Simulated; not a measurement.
Reactions of CH3ClFNbS, SMILES `[CH3][Nb]([F])(=[S])[Cl]`.

Program: an electronic-structure code. Geometries: PBE0-D4/def2-TZVP. ΔE: electronic, gas phase. CBS: MP2 limit from def2 TZ/QZ plus the TZ coupled-cluster correction, frozen cores. This one scheme is used for every species. DFT in def2-TZVPP. Elements past krypton have def2 core potentials. For Nb outer-core shells are correlated without core-valence functions, which leaves a few kJ/mol of doubt a bond. One conformer a species, not always the lowest.

```tsv
reaction	B97M-V (kJ/mol)	PBE0-D4 (kJ/mol)	CCSD(T)/CBS(def2) (kJ/mol)
`[CH3][Nb]([F])(=[S])[Cl]` + H₂O → `[OH][Nb]([F])(=[S])[Cl]` + CH₄	-163	-151	-145
`[CH3][Nb]([F])(=[S])[Cl]` + NH₃ → `[NH2][Nb]([F])(=[S])[Cl]` + CH₄	-115	-111	-110
`[CH3][Nb]([F])(=[S])[Cl]` + H₂O → `[CH3][Nb]([OH])([F])=[S]` + HCl	19	21	23
`[CH3][Nb]([F])(=[S])[Cl]` + H–F → `[F][Nb]([F])(=[S])[Cl]` + CH₄	-191	-171	-161
```

Largest T1 diagnostic: 0.023, for `[CH3][Nb]([OH])([F])=[S]`.

Wall-clock times of runs on species here: CCSD(T)/def2-TZVPP single point (10 runs), 0.25 s to 4.5 min each. They ran on 2 to 4 threads of various AMD EPYC and Arm Neoverse processors (where recorded). Some shared hosts; development build.
